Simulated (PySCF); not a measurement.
Structure problem from calculated spectra and properties.

Formula: C11H20GaN.

| Quantity | Value |
| --- | --- |
| Triplet | lowest triplet excitation (Tamm–Dancoff): 3.26 eV [TDA PBE0/def2-SVPD] |
| 1H NMR | chemical shifts (computed TMS as zero) by class: 8.56 (2 H), 7.79 (1 H), 7.39 (2 H), 1.03 (9 H), 0.31 (6 H) ppm [GIAO B3LYP/pcSseg-1 (pcSseg-2 on Ga)] |
| Rotational structure | rotational constants A, B, C: 0.823, 0.433, 0.410 GHz [PBE0-D3(BJ)/def2-SVP] |
| UV, first state | lowest singlet excitation: 3.38 eV (367 nm, f = 0.015) [TDDFT PBE0/def2-SVPD] |
| Dipole | 5.93 D [PBE0/def2-SVPD] |
| UV, strongest line | among the 15 lowest singlet transitions: S9 at 5.57 eV (222 nm, f = 0.057) [TDDFT PBE0/def2-SVPD] |
| Polarisability | 167.6 au [PBE0/def2-SVPD] |
| NMR, other nuclei | isotropic shieldings of nuclei other than C and H, by class: -51 (1 N), 1321 (1 Ga) ppm [GIAO B3LYP/pcSseg-1 (pcSseg-2 on Ga)] |
| 13C NMR | chemical shifts (computed TMS as zero) by class: 155.4 (2 C), 144.8 (1 C), 130.3 (2 C), 12.7 (3 C), 3.8 (3 C) ppm [GIAO B3LYP/pcSseg-1 (pcSseg-2 on Ga)] |

Gas-phase values; electronic properties from PySCF, density fitting. Levels stand in brackets. Isolated species at its PBE0-D3(BJ)/def2-SVP geometry (one conformer only). The calculation is non-relativistic and has no spin–orbit coupling, an omission that weighs most on gallium. Each NMR value is the plain mean over a class of atoms that symmetry, rotation or inversion makes alike.

Question: What is the compound? Reason from the data.

Answer: 11 carbons fall into 5 classes; from least to most shielded: carbon bonded to C, N and H (155.4 ppm, 2 C), carbon bonded to 2 C and H (144.8 ppm), carbon bonded to 2 C and H (130.3 ppm, 2 C), carbon bonded to C and 3 H (12.7 ppm, 3 C), carbon bonded to C, Ga and 2 H (3.8 ppm, 3 C, up to 7.1 ppm apart in this geometry). Hydrogen classes from least to most shielded: 2 H on 2 like atoms (carbon bonded to C, N and H) (8.56 ppm), 1 H on a carbon bonded to 2 C and H (7.79 ppm), 2 H on 2 like atoms (carbon bonded to 2 C and H) (7.39 ppm), 9 H on 3 like atoms (carbon bonded to C and 3 H) (1.03 ppm, a mean of values up to 1.1 ppm apart in this geometry), 6 H on 3 like atoms (carbon bonded to C, Ga and 2 H) (0.31 ppm, a mean of values up to 0.6 ppm apart in this geometry). The other shieldings belong to: -51 ppm, nitrogen bonded to 2 C and Ga; 1321 ppm, gallium bonded to 3 C and N. The optimised geometry has point group C1 and is an asymmetric top. Structure: Ga(py)Et3 (`C[CH2][Ga]([CH2]C)([CH2]C)<-[n]1ccccc1`). The assignments are read from this structure; whether some other isomer fits the data as well wasn't checked. NMR values of atoms bound to Ga lack the spin–orbit term that these neighbours bring.

Wall-clock times with 33 atoms in the input: B3LYP/pcSseg-1 Ga:pcSseg-2 NMR shielding, 75 s; TDDFT PBE0/def2-SVPD, 2.6 min; PBE0-D3(BJ)/def2-SVP geometry optimisation, 7.5 min. They ran on 2 threads of Intel Xeon 6975P-C. The times give a sense of scale, and aren't a controlled comparison. The hosts were shared, so the times are rough.
